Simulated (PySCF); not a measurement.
Some computed properties have been withheld. Give your best values.

C₄H₇FO₂S.
SMILES: `O=S1(=O)CC(CF)C1`

Conformer (atom-mapped SMILES and torsion angles): `[O:1]=[S:2]1(=[O:3])[CH2:4][CH:5]([CH2:6][F:7])[CH2:8]1`: C4–C5–C6–F7 -67°.

```tsv
property	level	value
point group of the GFN2-xTB geometry	GFN2-xTB	?
rotational constants A, B, C of the GFN2-xTB geometry	GFN2-xTB	?
dipole moment	PBE0/pcSseg-1	?
HOMO energy	PBE0/pcSseg-1	-8.59 eV
LUMO energy	PBE0/pcSseg-1	?
13C chemical shifts (computed TMS as zero) by class	GIAO PBE0/pcSseg-1	?
1H chemical shifts (computed TMS as zero) by class	GIAO PBE0/pcSseg-1	?
isotropic shieldings of nuclei other than C and H, by class	GIAO PBE0/pcSseg-1	55 (1 O), 110 (1 O), 417 (1 F), 195 (1 S) ppm
```

Gas-phase values; electronic properties from PySCF, density fitting. Isolated species at its GFN2-xTB geometry (one conformer only). NMR classes are plain means over equivalent atoms (diastereotopic ones count apart unless rotation or inversion swaps them), as if these changed places fast; in this geometry the members of some classes differ.

Question: Give the 13C chemical shifts (computed TMS as zero) by class.

Answer: 87.6 (1 C), 71.4 (2 C), 24.4 (1 C) ppm.

Question: The 1H chemical shifts (computed TMS as zero) by class?

Answer: 5.01 (2 H), 3.96 (2 H), 3.53 (2 H), 2.55 (1 H) ppm.

Question: Give the dipole moment.

Answer: 4.08 D.

Question: What is the point group of the GFN2-xTB geometry?

Answer: C1.

Question: The rotational constants A, B, C of the GFN2-xTB geometry?

Answer: 3.888, 1.137, 1.090 GHz.

Question: Give the LUMO energy.

Answer: 0.67 eV.

With B = h/(8π²I), that is 505.379 GHz u Å² over I, the principal moments of inertia are 130.0, 444.3 and 463.8 u Å² (most abundant isotopes). A dipole of 4.08 D is allowed in C1, and pure rotational transitions are dipole-allowed. The dipole matches unit charges of opposite sign 0.85 Å apart (1 e·Å = 4.8032 D). The rotational constants make it an asymmetric top with κ = (2B − A − C)/(A − C) = -0.97, nearer the prolate limit (−1).

For the NMR shielding job (PBE0/pcSseg-1), on an Arm Neoverse V1 with one thread, no GPU, on a shared host, this took 28 s.
